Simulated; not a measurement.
cis-ZrF2(guanMe)2 (C₁₀H₂₄F₂N₆Zr) was relaxed with PBE-D4 (def2-SVP) in these states: charge +1 doublet, neutral singlet. The geometries follow in no particular order.

In the def2 sets Zr takes a core potential; there is no spin–orbit coupling. Single mean-field runs in def2-SVP are fitted with def2-universal-jkfit.

A:

```xyz
43

Zr    0.8550    0.2755   -1.6525
F     0.8768    1.7864   -2.8897
F     2.0317   -0.8481   -2.7331
N    -1.2730    0.5714   -0.9554
C    -1.8895    1.3646    0.0840
C    -1.6561   -0.6776   -1.2783
N    -2.9326   -1.1716   -1.0813
C    -4.1024   -0.3216   -1.1996
C    -3.1709   -2.5703   -0.7817
N    -0.6419   -1.3906   -1.8111
C    -0.8129   -2.4899   -2.7372
H    -2.3627    0.7397    0.8770
H    -2.6707    2.0627   -0.2967
H    -1.1102    1.9930    0.5628
H    -3.8189    0.6460   -1.6502
H    -4.8495   -0.8015   -1.8705
H    -4.5998   -0.1277   -0.2216
H    -2.2226   -3.0615   -0.4999
H    -3.6201   -3.1290   -1.6346
H    -3.8668   -2.6547    0.0826
H     0.0522   -2.5089   -3.4301
H    -0.8414   -3.4863   -2.2385
H    -1.7417   -2.3973   -3.3454
N     1.6334    1.7126   -0.1120
C     2.3210    2.9837   -0.1939
C     1.9026    0.7573    0.8019
N     2.4284    1.0088    2.0560
C     2.1378    2.2356    2.7724
C     3.3274    0.0726    2.7042
N     1.5912   -0.4707    0.3477
C     1.2339   -1.5830    1.1989
H     3.3642    2.9324    0.1937
H     1.8026    3.8018    0.3576
H     2.3633    3.2973   -1.2563
H     1.2883    2.7570    2.2964
H     1.8463    1.9976    3.8197
H     3.0052    2.9339    2.8121
H     3.6521   -0.6969    1.9817
H     2.8672   -0.4347    3.5831
H     4.2359    0.6083    3.0594
H     0.4797   -2.2057    0.6747
H     2.0924   -2.2544    1.4334
H     0.7950   -1.2561    2.1704
```

B:

```xyz
43

Zr   -0.4073   -1.3628   -1.4431
F    -2.1221   -2.1167   -1.8904
F     0.8360   -2.1832   -2.6638
N    -0.9379   -0.7928    0.7197
C    -1.5194    0.3245    1.4107
C    -0.1288   -1.7271    1.2938
N     0.0097   -1.9315    2.6355
C    -1.1152   -1.8092    3.5609
C     1.2640   -2.3861    3.2292
N     0.5216   -2.3982    0.3119
C     1.2028   -3.6646    0.4663
H    -0.9172    0.6547    2.2846
H    -2.5500    0.1038    1.7713
H    -1.6255    1.1691    0.6985
H    -2.0664   -1.7105    3.0112
H    -1.1800   -2.7353    4.1701
H    -0.9973   -0.9499    4.2546
H     2.1048   -2.2299    2.5319
H     1.2327   -3.4544    3.5316
H     1.4641   -1.7803    4.1376
H     1.1864   -4.1990   -0.5038
H     2.2749   -3.5421    0.7370
H     0.7249   -4.3058    1.2372
N    -1.0396    0.6690   -2.1418
C    -1.9666    1.1226   -3.1549
C     0.0220    1.3694   -1.6729
N     0.2236    2.7117   -1.8092
C    -0.8820    3.6634   -1.8737
C     1.5554    3.2822   -2.0034
N     0.8553    0.5111   -1.0203
C     1.8921    0.9083   -0.1085
H    -1.4821    1.7938   -3.8954
H    -2.8405    1.6596   -2.7238
H    -2.3751    0.2401   -3.6853
H    -1.8116    3.2079   -1.4917
H    -0.6405    4.5294   -1.2228
H    -1.0578    4.0473   -2.9011
H     2.2983    2.4889   -2.1914
H     1.8802    3.8961   -1.1368
H     1.5370    3.9372   -2.8999
H     2.0156    0.1164    0.6592
H     2.8819    0.9961   -0.6122
H     1.6797    1.8767    0.3938
```

Problem. Judge from the bond lengths which geometry belongs to which state (an estimate).

Solution. A is the neutral singlet (Zr1–C26 2.712 Å, Zr1–C6 2.712 Å, Zr1–N30 2.258 Å); B is the charge +1 doublet (Zr1–C26 2.775 Å, Zr1–C6 2.775 Å, Zr1–N30 2.299 Å).

The name describes the singlet; other states may take another shape.

Run times: of two timed runs behind this (PBE-D4/def2-SVP relaxation; inputs of 43 atoms), the shorter took 72 s of wall time and the longer 74 s, on one NVIDIA H100 GPU, with 2 threads of AMD EPYC 7R13. Launch command: `dft run in.yaml --threads 2 --pin off --events-out ev --progress --plain --max-ram 32768MiB --backend cuda --devices 0, --max-vram 18GiB`. The hosts and some GPUs were shared, so the times are rough. The program was a development build.
